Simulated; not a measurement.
Mn23+, 2 electrons, occupied as [He]. All-electron calculation, non-relativistic Kohn-Sham, exchange-only LDA, spin-polarised, spherical densities, point nucleus. Program: a radial shooting solver on a logarithmic mesh with Libxc functionals.

Unscreened Slater integrals over Kohn-Sham orbitals (hartree). They are taken over the spin-up orbitals. Empty in this configuration: 2s.

\begin{tabular}{lr}
integral & value \\ \hline
F0(1s,1s) & 15.368 \\
F0(1s,2s) & 5.0355 \\
G0(1s,2s) & 0.51566 \\
F0(2s,2s) & 3.6040 \\
\end{tabular}

Timing: the calculation behind this took 3.8 s of wall time on one thread (processor not recorded).
